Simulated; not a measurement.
Reactions of `[OH][GeH2][I]`.

Isolated molecules relaxed with PBE0-D4/def2-TZVP; ΔE leaves out vibrations. CCSD(T)/CBS is the MP2 limit (def2-TZVPP, def2-QZVPP) plus CCSD(T) − MP2 in def2-TZVPP, frozen cores. This one scheme is used for every species. Functionals use def2-TZVPP. Open shells (•) are unrestricted, without spin–orbit coupling. Elements past krypton have def2 core potentials. For Ge, Hf, I outer-core shells are correlated without core-valence functions, which leaves a few kJ/mol of doubt a bond. Scalar relativity is left out up to krypton. One conformer a species, not always the lowest.

| reaction | MP2/CBS(def2) (kJ/mol) | HF/CBS(def2) (kJ/mol) | ωB97X-V (kJ/mol) | ωB97M-V (kJ/mol) |
| --- | --- | --- | --- | --- |
| `[OH][GeH2][I]` + `NC=O` → `N[C](=O)[GeH2][OH]` + HI | 114 | 128 | 104 | 103 |
| `[OH][GeH2][I]` → `[GeH2][I]`• + `[OH]`• | 480 | 298 | 439 | 433 |
| `[OH][GeH2][I]` + CH₄ → `[CH3][GeH2][I]` + H₂O | 33 | 52 | 43 | 41 |
| `[OH][GeH2][I]` → HI + `[OH][GeH]` | 210 | 189 | 197 | 183 |
| `[OH][GeH2][I]` + HCl → `[Cl][GeH2][I]` + H₂O | -46 | -40 | -39 | -41 |
| `[OH][GeH2][I]` + `CC[SiH](O)F` → `[OH][GeH2][CH2][SiH](O)F` + `CI` | 60 | 85 | 65 | 64 |
| `[OH][GeH2][I]` + `[OH][Hf]([OH])([OH])[I]` → `[I][GeH2][I]` + `[OH][Hf]([OH])([OH])[OH]` | -15 | -4 | -13 | -14 |

Question: Give the CCSD(T)/CBS values in the same order. (Best estimate.)

Answer: the program gave: 104, 447, 34, 191, -43, 57, -16 kJ/mol.

Largest T1 diagnostic: 0.016, for `NC=O`.

Wall-clock times of runs on species here (2 to 13 atoms): PBE0-D4/def2-TZVPP single point (18 runs), 0.2 to 13 s each on 2 to 4 threads, plus one NVIDIA H100 GPU for one of the runs; PBE0-D4/def2-TZVP vibrational analysis (17 runs), 0.8 s to 2.9 min each on 2 to 4 threads. They ran on various AMD EPYC, Arm Neoverse and Intel Xeon processors (where recorded). Some hosts and some GPUs were shared, so the times are rough. The program was a development build.
